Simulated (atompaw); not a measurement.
Scattering properties, PAW (atompaw) potential for americium (Am)

atompaw 4.2.0.5 input, output lines left out:

```
Am 95
GGA-PBE scalarrelativistic loggrid 2001 logderivrange -6 5 276
7 7 6 5 0 0
7 0 1
7 1 0
6 2 1
5 3 6
0 0 0
c
c
c
c
c
v
v
c
c
c
c
v
v
c
c
c
v
c
c
2
3.00 2.60 2.70 2.45
n
n
y
0.1
n
custom polynom2 7 10 vanderbiltortho besselshape
3 1 troulliermartins
2.45
2.10
2.65
3.00
3.00
3.00
```

The phase is arctan(r·u′/u) with u = r·R(r), unwrapped; energies in Ry, scanned from -6 to 5 Ry. A pole is an energy at which the radial function vanishes at the test radius. The pseudo phase is shifted by a multiple of π to meet the all-electron one at the reference energy, and phase errors are pseudo minus all-electron; the curves can meet again beyond the range given. Levels narrower than the energy grid can be missing from the lists of poles. Where the grid stepped over a known ghost or core level, its pole and its step of π were put in at the level’s energy.

Q: For each channel, where are the poles, and over which energies does the pseudopotential scatter like the atom?

A:

```json
{"channel": "s", "radius (bohr)": "3.01", "reference energy (Ry)": "-0.72", "poles, all-electron": "-4.40, 1.69", "poles, pseudo": "-4.40, -1.92, 1.86", "unbroken range about the reference energy with phases within 0.05 rad": "-1.9 to 3.3", "phase error 1 Ry above the reference energy (rad)": "+0.007"}
{"channel": "p", "radius (bohr)": "3.01", "reference energy (Ry)": "-0.40", "poles, all-electron": "-2.15, 3.52", "poles, pseudo": "-2.15, 1.18, 3.95", "unbroken range about the reference energy with phases within 0.05 rad": "below 0.1", "phase error 1 Ry above the reference energy (rad)": "-0.682"}
{"channel": "d", "radius (bohr)": "3.01", "reference energy (Ry)": "-0.58", "poles, all-electron": "0.31", "poles, pseudo": "0.31", "unbroken range about the reference energy with phases within 0.05 rad": "below 1.7", "phase error 1 Ry above the reference energy (rad)": "+0.001"}
```

Note: ghost state, extra bound levels that the all-electron valence spectrum of the same l lacks: s at -26.0 eV. A true bound ghost makes a file unfit for plane-wave use.

Phases in the d channel:

```csv
E (Ry),all-electron,pseudo
-6.00,1.426,1.423
-5.52,1.419,1.416
-5.04,1.410,1.407
-4.56,1.400,1.397
-4.08,1.388,1.384
-3.60,1.372,1.368
-3.12,1.352,1.347
-2.64,1.323,1.318
-2.16,1.278,1.273
-1.68,1.197,1.190
-1.20,0.985,0.977
-0.72,-0.145,-0.147
-0.24,-1.323,-1.302
0.24,-1.553,-1.552
0.72,-1.657,-1.653
1.20,-1.741,-1.726
1.68,-1.845,-1.799
2.16,-2.034,-1.893
2.64,-2.599,-2.042
3.12,-3.853,-2.339
3.60,-4.341,-3.003
4.08,-4.505,-3.793
4.56,-4.587,-4.181
```

The phases are scanned on a grid, which can step over a narrow ghost, so a range of agreement may be shorter than given.

The atompaw run behind this took 24 s of wall time on one thread (processor not recorded).
